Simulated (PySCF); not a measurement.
PySCF input (TPSS/def2-TZVPD):

```python
from pyscf import gto, scf, dft

mol = gto.M(
    atom='''
    K    -0.00000000   -0.00000000   -1.34814124
    Cl    0.00000000    0.00000000    1.50674609
    ''',
    basis='def2-tzvpd',
    charge=-1,
    spin=1,
    symmetry='C2v',
    verbose=4,
)

mf = dft.UKS(mol, xc='tpss').density_fit(auxbasis='def2-universal-jkfit')
mf.grids.level = 3
mf.conv_tol = 1e-9
mf.max_cycle = 100
mf.max_memory = 1500
mf.kernel()
if not mf.converged:
    mf = mf.newton()
    mf.kernel(mf.make_rdm1())
mf.analyze()
```

Output:

```
PySCF version 2.14.0

[INPUT] verbose = 4
[INPUT] num. atoms = 2
[INPUT] num. electrons = 37
[INPUT] charge = -1
[INPUT] spin (= nelec alpha-beta = 2S) = 1
[INPUT] symmetry C2v subgroup None
[INPUT] Mole.unit = angstrom
[INPUT] Symbol           X                Y                Z      unit          X                Y                Z       unit  Magmom
[INPUT]  1 K      0.000000000000   0.000000000000  -1.348141240000 AA    0.000000000000   0.000000000000  -2.547617720832 Bohr   0.0
[INPUT]  2 Cl     0.000000000000   0.000000000000   1.506746090000 AA    0.000000000000   0.000000000000   2.847337449359 Bohr   0.0

nuclear repulsion = 59.8707477283035
point group symmetry = Coov, use subgroup C2v
symmetry origin: [ 0.00000000e+00  0.00000000e+00 -1.57477172e-09]
symmetry axis x: [1. 0. 0.]
symmetry axis y: [0. 1. 0.]
symmetry axis z: [0. 0. 1.]
num. orbitals of irrep A1 = 37
num. orbitals of irrep A2 = 7
num. orbitals of irrep B1 = 19
num. orbitals of irrep B2 = 19
number of shells = 30
number of NR pGTOs = 140
number of NR cGTOs = 82
basis = def2-tzvpd
ecp = {}

******** <class 'pyscf.df.df_jk.DFSymAdaptedUKS'> ********
method = DFSymAdaptedUKS
initial guess = minao
damping factor = 0
level_shift factor = 0
DIIS = <class 'pyscf.scf.diis.CDIIS'>
diis_start_cycle = 1
diis_space = 8
diis_damp = 0
SCF conv_tol = 1e-09
SCF conv_tol_grad = None
SCF max_cycles = 100
direct_scf = False
number electrons alpha = 19  beta = 18
XC library pyscf.dft.libxc version 7.1.2
    S. Lehtola, C. Steigemann, M. J. T. Oliveira, and M. A. L. Marques,  SoftwareX 7, 1–5 (2018)
XC functionals = tpss
    J. Tao, J. P. Perdew, V. N. Staroverov, and G. E. Scuseria,  Phys. Rev. Lett. 91, 146401 (2003)
    J. P. Perdew, J. Tao, V. N. Staroverov, and G. E. Scuseria,  J. Chem. Phys. 120, 6898 (2004)
    J. Tao, J. P. Perdew, V. N. Staroverov, and G. E. Scuseria,  Phys. Rev. Lett. 91, 146401 (2003)
    J. P. Perdew, J. Tao, V. N. Staroverov, and G. E. Scuseria,  J. Chem. Phys. 120, 6898 (2004)
radial grids:
    Treutler-Ahlrichs [JCP 102, 346 (1995); DOI:10.1063/1.469408] (M4) radial grids

becke partition: Becke, JCP 88, 2547 (1988); DOI:10.1063/1.454033
pruning grids: <function nwchem_prune>
grids dens level: 3
symmetrized grids: C2v
atomic radii adjust function: <function treutler_atomic_radii_adjust>
small_rho_cutoff = 0
Freeze 0 electrons in irreps []
[...]
WARN: beta-A1 LUMO 0.0196506050239051 < system HOMO 0.031056997904372

Extra cycle  E= -1060.27443741321  delta_E= -2.05e-12  |g|= 1.9e-06  |ddm|= 1.44e-05
converged SCF energy = -1060.27443741321  <S^2> = 0.7500603  2S+1 = 2.0000603
**** SCF Summaries ****
Total Energy =                       -1060.274437413207124
Nuclear Repulsion Energy =              59.870747728303513
One-electron Energy =                -1586.361765676231244
Two-electron Energy =                  466.216580534720549
Two-electron Coulomb Energy =          528.137930422699355
DFT Exchange-Correlation Energy =      -61.921349887978820
HOMO-LUMO gap [eV] =                    -0.310383759766163
Wave-function symmetry = A1
alpha occupancy for each irrep:     A1   A2   B1   B2
                                    11    0    4    4
beta  occupancy for each irrep:     A1   A2   B1   B2
                                    10    0    4    4
**** MO energy ****
alpha MO #1 (A1 #1), energy= -129.047083270233 occ= 1
alpha MO #2 (A1 #2), energy= -100.739501859394 occ= 1
alpha MO #3 (A1 #3), energy= -12.8142844209164 occ= 1
alpha MO #4 (B1 #1), energy= -10.1729189637294 occ= 1
alpha MO #5 (B2 #1), energy= -10.1729189637295 occ= 1
alpha MO #6 (A1 #4), energy= -10.1721015793574 occ= 1
alpha MO #7 (A1 #5), energy= -8.98955085671583 occ= 1
alpha MO #8 (A1 #6), energy= -6.76247157695503 occ= 1
alpha MO #9 (B1 #2), energy= -6.76219689282432 occ= 1
alpha MO #10 (B2 #2), energy= -6.76219689282433 occ= 1
alpha MO #11 (A1 #7), energy= -1.16495492766625 occ= 1
alpha MO #12 (B1 #3), energy= -0.558390298347113 occ= 1
alpha MO #13 (B2 #3), energy= -0.558390298347108 occ= 1
alpha MO #14 (A1 #8), energy= -0.555335263468244 occ= 1
alpha MO #15 (A1 #9), energy= -0.493721896912913 occ= 1
alpha MO #16 (A1 #10), energy= -0.0726267497576885 occ= 1
alpha MO #17 (B1 #4), energy= -0.0646101182821628 occ= 1
alpha MO #18 (B2 #4), energy= -0.064610118282161 occ= 1
alpha MO #19 (A1 #11), energy= 0.031056997904372 occ= 1
alpha MO #20 (B1 #5), energy= 0.0649469524895299 occ= 0
alpha MO #21 (B2 #5), energy= 0.0649469524895281 occ= 0
alpha MO #22 (A1 #12), energy= 0.0830667803461083 occ= 0
alpha MO #23 (A1 #13), energy= 0.111276236157067 occ= 0
alpha MO #24 (B1 #6), energy= 0.139733691886612 occ= 0
alpha MO #25 (B2 #6), energy= 0.139733691886617 occ= 0
alpha MO #26 (A1 #14), energy= 0.146476571658706 occ= 0
alpha MO #27 (A2 #1), energy= 0.167082602308189 occ= 0
alpha MO #28 (A1 #15), energy= 0.167086576601875 occ= 0
alpha MO #29 (A1 #16), energy= 0.168404783879892 occ= 0
alpha MO #30 (B1 #7), energy= 0.180069561916785 occ= 0
alpha MO #31 (B2 #7), energy= 0.180069561916785 occ= 0
alpha MO #32 (B1 #8), energy= 0.209466824540817 occ= 0
alpha MO #33 (B2 #8), energy= 0.209466824540826 occ= 0
alpha MO #34 (A1 #17), energy= 0.24583937922495 occ= 0
alpha MO #35 (A2 #2), energy= 0.34496009758849 occ= 0
alpha MO #36 (A1 #18), energy= 0.344960507251358 occ= 0
alpha MO #37 (A1 #19), energy= 0.347729859396336 occ= 0
alpha MO #38 (B1 #9), energy= 0.353968339159916 occ= 0
alpha MO #39 (B2 #9), energy= 0.35396833915992 occ= 0
alpha MO #40 (A2 #3), energy= 0.355004115096028 occ= 0
alpha MO #41 (A1 #20), energy= 0.355005824969826 occ= 0
alpha MO #42 (A1 #21), energy= 0.355033570480043 occ= 0
alpha MO #43 (A1 #22), energy= 0.413897856533932 occ= 0
alpha MO #44 (B1 #10), energy= 0.417171010436535 occ= 0
alpha MO #45 (B2 #10), energy= 0.417171010436533 occ= 0
alpha MO #46 (B1 #11), energy= 0.641645545452461 occ= 0
alpha MO #47 (B2 #11), energy= 0.641645545452482 occ= 0
alpha MO #48 (A1 #23), energy= 0.667955305078067 occ= 0
alpha MO #49 (B1 #12), energy= 0.762952064189072 occ= 0
alpha MO #50 (B2 #12), energy= 0.762952064189077 occ= 0
alpha MO #51 (A2 #4), energy= 0.771098051147489 occ= 0
alpha MO #52 (A1 #24), energy= 0.771111279309069 occ= 0
alpha MO #53 (A1 #25), energy= 0.775205388862289 occ= 0
alpha MO #54 (B1 #13), energy= 0.811075034420778 occ= 0
alpha MO #55 (B2 #13), energy= 0.811075034420782 occ= 0
alpha MO #56 (A1 #26), energy= 0.930804967302489 occ= 0
alpha MO #57 (A1 #27), energy= 1.13952443943696 occ= 0
alpha MO #58 (A1 #28), energy= 1.17234798688769 occ= 0
alpha MO #59 (A2 #5), energy= 1.21962273939378 occ= 0
alpha MO #60 (A1 #29), energy= 1.21962539920301 occ= 0
alpha MO #61 (B1 #14), energy= 1.24735443083442 occ= 0
alpha MO #62 (B2 #14), energy= 1.24735443083441 occ= 0
alpha MO #63 (A1 #30), energy= 1.33061749685867 occ= 0
alpha MO #64 (A2 #6), energy= 2.09243012115214 occ= 0
alpha MO #65 (A1 #31), energy= 2.09258712762476 occ= 0
alpha MO #66 (B1 #15), energy= 2.13137381713921 occ= 0
alpha MO #67 (B2 #15), energy= 2.13137381713921 occ= 0
alpha MO #68 (A1 #32), energy= 2.15588056028243 occ= 0
alpha MO #69 (A2 #7), energy= 2.28885397362261 occ= 0
alpha MO #70 (A1 #33), energy= 2.28885571151436 occ= 0
alpha MO #71 (B1 #16), energy= 2.2919880767594 occ= 0
alpha MO #72 (B2 #16), energy= 2.2919880767594 occ= 0
alpha MO #73 (B1 #17), energy= 2.30233552127774 occ= 0
alpha MO #74 (B2 #17), energy= 2.30233552127774 occ= 0
alpha MO #75 (A1 #34), energy= 2.35705893918989 occ= 0
alpha MO #76 (B1 #18), energy= 2.50242156461622 occ= 0
alpha MO #77 (B2 #18), energy= 2.50242156461625 occ= 0
alpha MO #78 (A1 #35), energy= 2.63218271987848 occ= 0
alpha MO #79 (B1 #19), energy= 10.891664338503 occ= 0
alpha MO #80 (B2 #19), energy= 10.8916643385031 occ= 0
alpha MO #81 (A1 #36), energy= 10.98812210447 occ= 0
alpha MO #82 (A1 #37), energy= 24.894531262206 occ= 0
beta  MO #1 (A1 #1), energy= -129.04689393596 occ= 1
beta  MO #2 (A1 #2), energy= -100.739411470481 occ= 1
beta  MO #3 (A1 #3), energy= -12.8140935885632 occ= 1
beta  MO #4 (B1 #1), energy= -10.1727569419701 occ= 1
beta  MO #5 (B2 #1), energy= -10.1727569419702 occ= 1
beta  MO #6 (A1 #4), energy= -10.1717923292688 occ= 1
beta  MO #7 (A1 #5), energy= -8.98947696774012 occ= 1
beta  MO #8 (A1 #6), energy= -6.76227374059937 occ= 1
beta  MO #9 (B1 #2), energy= -6.76213285754572 occ= 1
beta  MO #10 (B2 #2), energy= -6.76213285754573 occ= 1
beta  MO #11 (A1 #7), energy= -1.16393310141229 occ= 1
beta  MO #12 (B1 #3), energy= -0.557382622888651 occ= 1
beta  MO #13 (B2 #3), energy= -0.55738262288865 occ= 1
beta  MO #14 (A1 #8), energy= -0.554212316563149 occ= 1
beta  MO #15 (A1 #9), energy= -0.493190227617291 occ= 1
beta  MO #16 (A1 #10), energy= -0.0720054391296046 occ= 1
beta  MO #17 (B1 #4), energy= -0.0644282453454501 occ= 1
beta  MO #18 (B2 #4), energy= -0.0644282453454466 occ= 1
beta  MO #19 (A1 #11), energy= 0.0196506050239051 occ= 0
beta  MO #20 (B1 #5), energy= 0.0568505296821691 occ= 0
[...]
```
